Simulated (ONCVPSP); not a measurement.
**silver (Ag): excitation energies, all-electron against ONCV**

```
Element                 : silver
Generator               : ONCVPSP 4.0.1
Type                    : optimised norm-conserving Vanderbilt (ONCV)
Functional              : PBEsol
Relativity              : fully relativistic
Frozen core             : [Ar] 3d10
Valence charge          : 19
Reference configuration : 4s2 4p6 4d10 5s1
Partial waves           : 4s+5s: rc 1.45 bohr, ncon 3, nbas 8, qcut 10.8 1/bohr, 2 projectors; 4p: rc 1.50 bohr, ncon 4, nbas 7, qcut 7.5 1/bohr, 2 projectors, debl 3.5 Ha; 4d: rc 1.85 bohr, ncon 4, nbas 8, qcut 7.9 1/bohr, 2 projectors, debl 3.8 Ha
Local potential         : polynomial inside 1.20 bohr (lpopt 3, dvloc0 -1 Ha)
Core correction         : polynomial model core, fcfact 0.2
```

Open shells are filled in proportion to 2j + 1.

Energies are relative to the spin-unpolarised reference configuration 4s2 4p6 4d10 5s1; without spin polarisation the order of configurations can differ from experiment. Not all tests gave a result: 1 of 4 tests not solved or not reliable.

```tsv
valence configuration	charge	ΔE all-electron (eV)	error AE − PS (meV)
4s2 4p6 4d10 5s0	+1	7.748	+1.0
4s2 4p6 4d9 5s0	+2	29.863	-3.8
4s2 4p6 4d8 5s0	+3	66.043	+9.7
```

Note: ghosts flagged at negative energy: d5/2 at -615.9 eV; GHOST(+) flagged for s at 416.7 eV. A true bound ghost makes a file unfit for plane-wave use.

Cost: the ONCVPSP run behind this needed 6.4 s (wall time) on one thread (processor not recorded).
